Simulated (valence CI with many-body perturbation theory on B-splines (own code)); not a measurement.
## Sensitivity of CI+MBPT for Db2+

Computed by configuration interaction combined with many-body perturbation theory (CI+MBPT): three valence electrons over a frozen Dirac-Fock core [Rn] 5f14, radial functions for each j: 6 s, 6 p, 5 d, 5 f, 1 g, with the one-electron correlation potential Σ1, the two-electron term Σ2, the three-electron term Σ3, Breit, model QED; selected CI, second order for the rest (own B-spline code, finite nucleus).

No measured levels were compared; by estimate terms of the open shell hold to 2 to 4 % of their energy, and close levels can change places; different configurations can be misplaced against each other by 1,000 to 8,000 cm⁻¹. Only levels of the ground parity were solved; by the run's estimate the other parity begins above the list, which can be wrong where configurations are misplaced.

The reference run has the lowest level 6d.7s2 2D_3/2 and an ionisation energy of 24.6211 eV. Its largest variational space holds 5049 state functions.

Names give the largest LS component (configuration and term), which can be under half, so a name can repeat, a term be missing and a line seem to break the LS rules; names also repeat where a configuration has a term twice. Letters in brackets count levels of one name in rising energy.

Changed runs:
A. Davidson tolerance 2e-05 → 0.001; cutoff of virtual states (hartree) 22050 → 120
B. orbitals per symmetry with explicit Σ2 and valence Breit (the others get mean screening factors) 5 → 7
C. shift of the energy in Σ1 (hartree) 0 → 0.139
D. start configuration 6d2 7s1 → 6d2 8s1 (bad on purpose)

Excitation energies of the reference run in cm⁻¹, and shifts in cm⁻¹:

```csv
Level,Reference,A,B,C
6d2.7s 4F_3/2,4119,+2.8,+1.1,+0.8
6d2.7s 4F_5/2,4212,+19,+0.6,-30
6d.7s2 2D_5/2,10727,-28,-2.4,+50
6d2.7s 4F_7/2,11291,+3.5,-1.1,-2.0
6d2.7s 4P_1/2,13964,+17,-0.3,-31
6d3 4F_3/2 [a],14879,+64,-5.6,-118
6d2.7s 4F_9/2,16467,-6.3,-2.3,+15
6d2.7s 2F_5/2,18647,-1.3,-0.5,+13
6d2.7s 4P_3/2,18653,+0.3,-2.3,+3.5
6d2.7s 2P_1/2,19037,+24,-5.1,-45
6d3 4F_3/2 [b],19820,+41,-5.6,-74
6d2.7s 4P_5/2,20528,+0.9,-3.3,+3.9
Ionisation energy (eV),24.6211,-0.0102,-0.0008,+0.0436
```

Run D: It gave no result: the start configuration must fill the lowest shells above the core. The program said: "8s is not the lowest shell of its kind above the core".

Time and hardware: 4 of the runs behind this took 90 s to 2 min of wall time each, on one thread of Arm Neoverse N1. The hosts were shared, so the times are rough.
